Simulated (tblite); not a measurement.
Species: C₃H₈BBrO.
Cartesian coordinates in Å at the GFN2-xTB level; atoms count from 1:
```
atom  x, y, z in Å
C1    -2.374    0.137    0.242
C2    -1.019    0.720    0.653
B3     0.242   -0.211    0.372
Br4    0.014   -2.108    0.174
O5     1.435    0.339    0.294
C6     2.693   -0.264    0.094
H7    -2.394   -0.079   -0.825
H8    -3.175    0.839    0.462
H9    -2.575   -0.790    0.776
H10   -1.051    0.947    1.725
H11   -0.875    1.684    0.157
H12    2.604   -1.328   -0.142
H13    3.190    0.255   -0.728
H14    3.282   -0.142    1.004
```

All values are computed: GFN2-xTB (tblite) harmonic vibrations without scaling, gas phase. Errors from tens to a few hundred cm⁻¹ against measured bands are possible. One conformer, not necessarily the lowest. The optimisation stopped once no atom felt more than 0.01 eV/Å.

Lowest wavenumbers of the output (negative numbers stand for imaginary wavenumbers):
```
mode    cm-1
  1     -21.6
  2      61.2
  3     141.2
  4     170.4
  5     188.0
  6     229.5
  7     337.7
  8     405.2
  9     450.0
 10     469.2
```

**Question.** Is this structure a minimum?

**Answer.** Not by this Hessian. 1 mode is imaginary beyond 20i (22i cm⁻¹), so at this level the point lies at or near a first-order saddle. The curvature is small, so loose convergence or finite differences may be the whole cause.

**Question.** Which atoms move in the imaginary mode?

**Answer.** 22i: C1 (methyl carbon) 24 %, C2 (sp3 carbon bound to boron) 16 %, H7 (methyl hydrogen) 13 %, H9 (methyl hydrogen) 11 %. These are shares of the mass-weighted motion.

**Question.** What is the remedy?

**Answer.** Step along that mode in both directions, optimise again with tighter thresholds and repeat the frequencies. The zero-point energy of this point (69.5 kcal/mol) counts the 35 real modes alone, and thermal corrections from it aren't those of a minimum.

Cost: the GFN2-xTB harmonic vibrations run behind this (14 atoms in its input) took 1 s of wall time on one thread of Intel Xeon at 2.5 GHz, with a peak memory of 0.18 GiB. The host was shared with other jobs, which can slow a run.
